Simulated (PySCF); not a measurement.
An unknown gives this computed stick spectrum. Computed with TDDFT CAM-B3LYP/def2-SVPD, vertical, gas phase, core orbitals frozen in the response in PySCF. Geometries: PBE0-D3(BJ)/def2-SVP, one conformer each. Relativistic effects are left out although some hold elements past zinc.

```json
{"state": "S1", "ν̃ (cm⁻¹)": "44600", "f": "0.264", "main configurations (H = HOMO, L = LUMO)": "H→L (85%)"}
{"state": "S2", "ν̃ (cm⁻¹)": "44810", "f": "0.0001", "main configurations (H = HOMO, L = LUMO)": "H-1→L (87%)"}
{"state": "S3", "ν̃ (cm⁻¹)": "49010", "f": "0.0000", "main configurations (H = HOMO, L = LUMO)": "H→L+5 (40%), H→L+6 (14%), H→L+2 (14%)"}
{"state": "S4", "ν̃ (cm⁻¹)": "50910", "f": "0.0013", "main configurations (H = HOMO, L = LUMO)": "H→L+1 (74%), H→L+3 (14%)"}
{"state": "S5", "ν̃ (cm⁻¹)": "55020", "f": "0.0002", "main configurations (H = HOMO, L = LUMO)": "H-2→L (91%)"}
{"state": "S6", "ν̃ (cm⁻¹)": "55990", "f": "0.0022", "main configurations (H = HOMO, L = LUMO)": "H→L+2 (72%), H→L+4 (10%)"}
{"state": "S7", "ν̃ (cm⁻¹)": "57560", "f": "0.149", "main configurations (H = HOMO, L = LUMO)": "H-3→L (42%), H-1→L+5 (14%)"}
{"state": "S8", "ν̃ (cm⁻¹)": "58350", "f": "0.012", "main configurations (H = HOMO, L = LUMO)": "H→L+3 (47%), H→L+4 (24%), H→L+1 (9%)"}
{"state": "S9", "ν̃ (cm⁻¹)": "60560", "f": "0.014", "main configurations (H = HOMO, L = LUMO)": "H-1→L+1 (63%), H-1→L+3 (13%)"}
{"state": "S10", "ν̃ (cm⁻¹)": "60900", "f": "0.0029", "main configurations (H = HOMO, L = LUMO)": "H→L+4 (41%), H→L+3 (29%), H→L+5 (8%)"}
```

Question: Which structure fits? All have the formula C6H8Ge.
A. `C=CC1=[CH][GeH2][CH]=C1`
B. `C#CC1=C[CH2][GeH2][CH2]1`
C. `C#C[C@H]1C=C[CH2][GeH2]1`
D. `C#[C][Ge@H]([CH3])[C]#CC`

Answer: B. Its S1 lies at 5.53 eV; the nearest of the others has S1 at 6.02 eV. S1 is HOMO→LUMO (85%). Löwdin shares by element: HOMO carbon 80% or more (atoms not listed hold the other 20%); LUMO carbon 76% or more (atoms not listed hold the other 24%). At the same level the other candidates give, for their lowest levels:
- `C=CC1=[CH][GeH2][CH]=C1`: 4.40 eV (f 0.087); 5.68 eV (f 0.001); 5.69 eV (f 0.006); 6.04 eV (f 0.820); 6.17 eV (f 0.010); T1 2.56 eV; HOMO -7.73, LUMO -0.54 eV
- `C#[C][Ge@H]([CH3])[C]#CC`: 6.02 eV (f 0.000); 6.11 eV (f 0.000); 6.26 eV (f 0.000); 6.26 eV (f 0.001); 6.37 eV (f 0.007); T1 5.01 eV; HOMO -8.86, LUMO 0.89 eV
- `C#C[C@H]1C=C[CH2][GeH2]1`: 6.09 eV (f 0.010); 6.46 eV (f 0.017); 6.59 eV (f 0.024); 6.79 eV (f 0.009); 6.83 eV (f 0.021); T1 4.33 eV; HOMO -8.36, LUMO 1.03 eV
Triplets come from the Tamm–Dancoff approximation.

Time and hardware: 4 timed runs behind this (TDDFT CAM-B3LYP/def2-SVPD; inputs of 15 atoms) took 2.6 to 9 min of wall time each, on one thread of various Arm Neoverse and Intel Xeon processors. The hosts were shared with other jobs, which can slow a run.
